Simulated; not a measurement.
Calculated with an electronic-structure code (gas phase, PBE0-D4/def2-TZVP geometries, no zero-point term in ΔE). CCSD(T)/CBS adds triple-zeta CCSD(T) − MP2 to the extrapolated MP2 energy (def2 sets, frozen cores). DFT in def2-TZVPP. B3LYP here is the variant with VWN-RPA as its local correlation; programs differ in this. Open shells (•) are unrestricted, without spin–orbit coupling. One conformer a species, not always the lowest.

Consider the homolysis of the C–Si bond: `O[SiH](O)C[SiH](O)F` → `[CH2][SiH](O)F`• + `O[SiH]O`•.

`O[SiH](O)C[SiH](O)F`:

Cartesian coordinates in Å:
```
O 0.827 1.393 -1.576
Si 0.099 1.379 -0.111
O -1.529 1.064 -0.218
C 0.725 -0.007 0.955
Si 0.217 -1.653 0.264
O -1.402 -1.796 0.229
F 0.814 -1.676 -1.235
H 0.961 0.537 -1.993
H 0.309 2.740 0.431
H -2.064 1.675 -0.727
H 0.322 0.093 1.968
H 1.816 0.056 1.018
H 0.763 -2.842 0.947
H -1.859 -0.964 0.048
```

`[CH2][SiH](O)F`•:

Z-matrix (Å, degrees):
```
Si
O 1 1.633
F 1 1.599 2 110.7
C 1 1.832 2 112.6 3 -119.2
H 1 1.476 2 105.1 3 115.8
H 2 0.958 1 118.2 3 72.3
H 4 1.086 1 122.7 2 132.9
H 4 1.086 1 122.3 2 -50.3
```

`O[SiH]O`•:

```xyz
6

O     0.692   -0.769    0.759
Si   -0.177    0.522    0.202
O    -0.813    0.101   -1.250
H     0.864   -0.806    1.701
H     0.697    1.696   -0.107
H    -1.262   -0.745   -1.305
```

| level | ΔE (kcal/mol) |
| --- | --- |
| ωB97X-V | 104.7 |
| B3LYP | 93.2 |

Q: What does CCSD(T)/CBS give? (Estimate.)

A: Computed: +104.5 kcal/mol. The listed levels differ from it by 0.2, -11.3 kcal/mol.

Largest T1 diagnostic among the species: 0.015.

From PBE to PBE0 (25 % exact exchange), in def2-TZVPP and without D4, ΔE moves by +1.5 kcal/mol. In def2-TZVPP, CCSD(T) changes the Hartree–Fock value by +29.1 kcal/mol (the triples alone add +2.6 kcal/mol) and MP2 changes it by +32.6 kcal/mol; breaking electron pairs costs correlation energy, which Hartree–Fock lacks. The D4 term adds +5.7 kcal/mol with B3LYP and +3.2 kcal/mol with PBE0; it sums over pairs of atoms, weighted by their polarisabilities, and B3LYP, whose exchange is more repulsive, gets the larger term.

CCSD(T)/CBS has its own doubt, a few kJ/mol and more with outer-core shells, so smaller differences from it don't rank the levels.

Wall times of runs on species here (6 to 14 atoms): PBE0-D4/def2-TZVPP single point (3 runs), 1.3 to 7.5 s each on 2 to 4 threads, plus one NVIDIA H100 GPU for one of the runs; wB97X-V/def2-TZVPP single point (3 runs), 2.8 to 18 s each on 2 to 4 threads, plus one NVIDIA H100 GPU for one of the runs; CCSD(T)/def2-TZVPP single point (3 runs), 14 s to 1.8 min each on 2 to 4 threads, plus one NVIDIA H100 GPU for one of the runs; PBE0-D4/def2-TZVP vibrational analysis (2 runs), 34 s to 2.3 min each on 2 to 4 threads. They ran on AMD EPYC 7R13 or Intel Xeon Platinum 8581C (where recorded). Some hosts and some GPUs were shared, so the times are rough. The program was a development build.
